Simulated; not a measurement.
Values are calculated unless marked as measured or tabulated.
All-electron atom: Pm+ in [Xe] 4f5 5d1 (not the ground configuration).

Level of theory: Dirac Kohn-Sham, BLYP, spin-unpolarised, spherical densities, finite nucleus; open shells fill j = l - 1/2 first; Fermi nuclear charge, rms radius 4.962 fm (a radial shooting solver on a logarithmic mesh with Libxc functionals).

Energy parts (hartree):
part                       energy
total                 -10027.1079
kinetic                10841.8062
electron-nucleus      -24523.0823
Hartree                 3884.5815
exchange-correlation    -230.4132

Orbitals (lengths in bohr, moments of r in powers of bohr; r(max) is where P^2 peaks; r(90%) holds 90 % of the orbital's charge):
| orbital | occ. | eigenvalue (hartree) | r(90%) | r(max) | <r^4> |
|---|---|---|---|---|---|
| 1s1/2 | 2 | -1653.132 | 0.0419 | 0.01479 | 1.417e-06 |
| 2s1/2 | 2 | -268.7770 | 0.153 | 0.08396 | 0.0002288 |
| 2p1/2 | 2 | -254.5654 | 0.136 | 0.06369 | 0.0001427 |
| 2p3/2 | 4 | -233.9692 | 0.144 | 0.06923 | 0.0001824 |
| 3s1/2 | 2 | -58.70923 | 0.382 | 0.2388 | 0.009092 |
| 3p1/2 | 2 | -52.61110 | 0.375 | 0.2258 | 0.008356 |
| 3p3/2 | 4 | -48.47060 | 0.393 | 0.2376 | 0.01005 |
| 3d3/2 | 4 | -37.86112 | 0.366 | 0.1898 | 0.007467 |
| 3d5/2 | 6 | -36.96367 | 0.371 | 0.1931 | 0.007908 |
| 4s1/2 | 2 | -11.78111 | 0.852 | 0.5523 | 0.2295 |
| 4p1/2 | 2 | -9.46127 | 0.885 | 0.5588 | 0.2655 |
| 4p3/2 | 4 | -8.55652 | 0.927 | 0.5842 | 0.3190 |
| 4d3/2 | 4 | -4.73990 | 1.03 | 0.5979 | 0.4789 |
| 4d5/2 | 6 | -4.57916 | 1.04 | 0.6062 | 0.5085 |
| 5s1/2 | 2 | -1.68251 | 2.09 | 1.290 | 8.261 |
| 5p1/2 | 2 | -1.06588 | 2.41 | 1.415 | 14.70 |
| 5p3/2 | 4 | -0.94681 | 2.56 | 1.492 | 18.68 |
| 6s1/2 | 0 | -0.27886 | 5.91 | 3.549 | 520.7 |
| 4f5/2 | 5 | -0.23319 | 1.90 | 0.6342 | 10.48 |
| 5d3/2 | 1 | -0.22581 | 4.84 | 2.205 | 235.4 |
| 5d5/2 | 0 | -0.21895 | 4.96 | 2.262 | 259.2 |
| 4f7/2 | 0 | -0.21612 | 1.96 | 0.6395 | 12.24 |
| 6p1/2 | 0 | -0.18060 | 7.46 | 4.403 | 1313 |
| 6p3/2 | 0 | -0.17035 | 7.80 | 4.636 | 1573 |

The highest occupied level is 5d3/2 at -6.145 eV. The configuration is held as typed, so some empty levels lie below it. The density falls to 0.001 e/bohr^3 at r = 4.15 bohr.

Run on one thread of a shared host, so times are rough (Arm Neoverse V1): 0.19 s of CPU time, 0.19 s wall, 15 iterations on 2360 mesh points.
